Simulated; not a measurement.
Species: C3H6S, charge 0, singlet. C3H6S (SMILES C1CSC1).
B3LYP-D3(BJ)/def2-TZVP minimum from the program:
```
C
H 1 1.0897
H 1 1.0913 2 108.40
C 1 1.5398 2 110.51 3 127.23
H 4 1.0876 1 116.43 2 -20.36
H 4 1.0895 5 109.53 1 130.61
C 1 1.5398 2 110.51 3 -127.23
H 7 1.0876 1 116.43 2 20.36
H 7 1.0895 8 109.53 1 -130.61
S 4 1.8489 5 114.13 6 125.09
```
Charge 0, spin multiplicity 1.

Atomisation energy term by term, kcal/mol (programs: the program). Radicals and triplets start from unrestricted determinants; spin-orbit coupling is neglected. Correlated methods leave the cores frozen. Rows without X2C or -DK are non-relativistic. CBS(X,Y): correlation extrapolated as X^-3, Hartree-Fock from the larger set. A bracket is a step between two methods taken in the basis named. '+ core + X2C': CCSD(T) terms for core correlation (cc-pwCVTZ, 1s frozen past Ne) and scalar relativity (cc-pVTZ-DK). Where a partner has so few electrons that a lower coupled-cluster level is exact, that level stands in.

```
term                                                basis  kcal/mol
-----------------------  --------------------------------  --------
Hartree-Fock                                  cc-pV(Q+d)Z    676.24
CCSD correlation             CBS(cc-pV(T+d)Z,cc-pV(Q+d)Z)    226.14
(T)                          CBS(cc-pV(T+d)Z,cc-pV(Q+d)Z)     15.40
CCSDT(Q) - CCSD(T)                            cc-pV(D+d)Z      0.52
core correlation                                cc-pwCVTZ      3.66
scalar relativity                         X2C, cc-pVTZ-DK     -0.89
minus zero-point energy  B3LYP-D3(BJ)/def2-TZVP, harmonic    -52.78
sum: D0                                                       868.3
```
